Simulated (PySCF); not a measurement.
Results of a calculation; reference values are marked as such.
## C2H8FGeOSi

The system: C2H8FGeOSi, a small molecule (built as: Ge site whose three back bonds go to CH2SiH3, F, OCH3); neutral, doublet. The structure, one conformer, was relaxed in the gas phase by PBE0-D3(BJ)/def2-SVP. No frequency run checks that it is a minimum.

SMILES: C[O][Ge]([F])[CH2][SiH3]

| atom | x (Å) | y (Å) | z (Å) |
| --- | --- | --- | --- |
| Ge1 | 1.162 | -0.488 | 0.512 |
| C2 | 0.956 | 1.444 | 0.223 |
| Si3 | -0.805 | 2.007 | 0.625 |
| F4 | -0.046 | -0.936 | 1.719 |
| O5 | 0.541 | -1.220 | -0.985 |
| C6 | -0.085 | -2.475 | -1.036 |
| H7 | 1.190 | 1.606 | -0.842 |
| H8 | 1.691 | 1.996 | 0.829 |
| H9 | -1.795 | 1.108 | -0.036 |
| H10 | -1.022 | 2.008 | 2.099 |
| H11 | -1.002 | 3.398 | 0.110 |
| H12 | -0.699 | -2.673 | -0.141 |
| H13 | 0.650 | -3.293 | -1.143 |
| H14 | -0.743 | -2.497 | -1.919 |

EPR values by unrestricted B3LYP, IGLO-III on C F O Si, def2-TZVP-core on Ge, pcH-1 on H (-core: s and p functions uncontracted, three tight s functions added).

Predict g and the largest hyperfine couplings. Where does the spin sit?

g = 1.9917, 2.0020, 2.0039. The spin sits on Ge1 (65 %, bonded to 1 C + 1 F + 1 O) by Mulliken populations.
```json
{"atom": "F4", "isotope": "19F", "isotropic (MHz)": "198.9", "dipolar, principal values (MHz)": "-132.2, -125.3, 257.5"}
{"atom": "Ge1", "isotope": "73Ge", "isotropic (MHz)": "-317.5", "dipolar, principal values (MHz)": "-46.9, 22.8, 24.1"}
{"atom": "C2", "isotope": "13C", "isotropic (MHz)": "95.7", "dipolar, principal values (MHz)": "-17.7, -17.0, 34.6"}
{"atom": "O5", "isotope": "17O", "isotropic (MHz)": "-21.5", "dipolar, principal values (MHz)": "-49.2, 24.2, 24.9"}
{"atom": "H11", "isotope": "1H", "isotropic (MHz)": "24.8", "dipolar, principal values (MHz)": "-1.5, -0.3, 1.8"}
{"atom": "H8", "isotope": "1H", "isotropic (MHz)": "-10.7", "dipolar, principal values (MHz)": "-9.3, -2.5, 11.9"}
```

How do the isotropic couplings move with BHandHLYP?

F4 198.9 to 224.6 MHz, Ge1 -317.5 to -342.2 MHz, C2 95.7 to 98.9 MHz, O5 -21.5 to -27.9 MHz.

Hyperfine couplings lack scalar relativity, which matters from Cu on.

Cost: of two timed runs behind this (inputs of 14 atoms), the shorter took 3.3 min of wall time and the longer 3.6 min, on one thread of Arm Neoverse V2. The hosts were shared with other jobs, which can slow a run.
